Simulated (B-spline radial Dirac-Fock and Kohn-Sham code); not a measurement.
# Cm⁺: input and output of one calculation

ΔSCF core binding energies without Breit or QED terms, calculated with a radial B-spline solver. Keys: rel is the Hamiltonian (dirac, or spin-free x2c and nr, where L3 and M5 stand for the whole 2p and 3d shells), method is hf or an exchange,correlation pair (spin-unpolarised, also for the hole states), nuc the nuclear model, radius_factor scales its radius, rmax is the box in bohr, h the logarithmic mesh step, order the B-spline order, points the quadrature points per cell, c_factor scales the speed of light, and damp, ndamp, maxit and tol steer the iteration. The run stops when the commutator error falls below 10·tol·max(1, Z/10), or the numerical noise floor, and the energy has settled to about 1e-8 Ha; the virial ratio is −V/T.

Input (task.json):

```json
{"items": [{"Z": 96, "q": 1, "cfg": [[1, 0, 2], [2, 0, 2], [2, 1, 6], [3, 0, 2], [3, 1, 6], [3, 2, 10], [4, 0, 2], [4, 1, 6], [4, 2, 10], [4, 3, 14], [5, 0, 2], [5, 1, 6], [5, 2, 10], [5, 3, 7], [6, 0, 2], [6, 1, 6], [7, 0, 2]], "A": 247, "rrms": 5.8153, "do": "settings", "holes": ["K", "L3", "M5"],
  "settings": [{"rel": "dirac", "method": "hf", "nuc": "fermi", "radius_factor": 1.0, "rmax": 25.0, "h": 0.3, "order": 8, "points": 10, "c_factor": 1.0, "maxit": 60, "damp": 0.5, "ndamp": 3, "tol": 1e-08}]}]}
```

Command: `python xray2_run.py task.json out`

Ground-state iterations:

```
iter   energy (Ha)        error
   1   -31303.22596655  4.36e+00
   2   -31316.54228262  6.32e-01
   3   -31323.50449255  2.08e-01
   4   -31324.19323937  8.20e-02
   5   -31324.31157265  2.36e-02
   6   -31324.32328519  8.85e-03
   7   -31324.32461226  2.69e-03
   8   -31324.32495611  1.32e-03
   9   -31324.32499771  1.31e-04
  10   -31324.32499837  2.43e-05
  11   -31324.32499839  4.82e-06
  12   -31324.32499839  1.75e-07
```

The ground state converged in 12 iterations, with total energy -31324.32500 Ha, virial ratio 1.79877 and highest orbital energy -12.09 eV. ΔSCF binding energies: K (1s) 129102.9 eV, L3 (2p3/2) 19054.4 eV, M5 (3d5/2) 4036.1 eV.
